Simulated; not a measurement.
`BB[SiH3]` + `O[SiH2]O[SiH2][SiH3]` → `BB[SiH2]O` + `[SiH3]O[SiH2][SiH3]`  (redistribution)

Gas-phase electronic energies from the program, PBE0-D4/def2-TZVP geometries. CCSD(T)/CBS adds triple-zeta CCSD(T) − MP2 to the extrapolated MP2 energy (def2 sets, frozen cores). Functionals use def2-TZVPP. B3LYP here is the variant with VWN-RPA as its local correlation; programs differ in this. Each species was taken in one conformer, which may not be the lowest. Close contacts that the SMILES don't draw, and that count in the energies: H···B 1.34 Å in `BB[SiH2]O`.

Task: Is it downhill or uphill in electronic energy at CCSD(T)/CBS, and by how much? (Estimate.)

Result: Computed: Uphill: ΔE = +0.13 eV.

Task: What do these levels give: PBE-D4, PBE0-D4, B3LYP-D4, ωB97M-V, B2PLYP, r2SCAN, PBE0, HF/def2-TZVPP, MP2/def2-TZVPP, HF/def2-QZVPP, SCS-MP2/def2-QZVPP, CCSD/CBS(def2)? (Estimate.)

Result: Computed: PBE-D4 0.01, PBE0-D4 0.09, B3LYP-D4 0.34, ωB97M-V 0.14, B2PLYP 0.27, r2SCAN 0.11, PBE0 0.10, HF/def2-TZVPP 0.95, MP2/def2-TZVPP 0.03, HF/def2-QZVPP 0.94, SCS-MP2/def2-QZVPP 0.17, CCSD/CBS(def2) 0.26 eV.

Largest T1 diagnostic among the species: 0.015.

From PBE to PBE0 (25 % exact exchange), in def2-TZVPP and without D4, ΔE moves by +0.08 eV. In def2-TZVPP, CCSD(T) changes the Hartree–Fock value by −0.76 eV (the triples alone add −0.13 eV) and MP2 changes it by −0.92 eV.

Wall times of runs on species here (9 to 13 atoms): PBE-D4/def2-TZVPP single point (4 runs), 1.4 to 2.6 s each; B97M-V/def2-TZVPP single point (3 runs), 4.1 to 10 s each; MP2/def2-QZVPP single point (4 runs), 9.5 to 22 s each; PBE0-D4/def2-TZVP vibrational analysis (3 runs), 47 s to 2.3 min each. They ran on 2 to 4 threads of Arm Neoverse V2 or Intel Xeon Platinum 8581C (where recorded). Some hosts were shared, and the program was a development build.
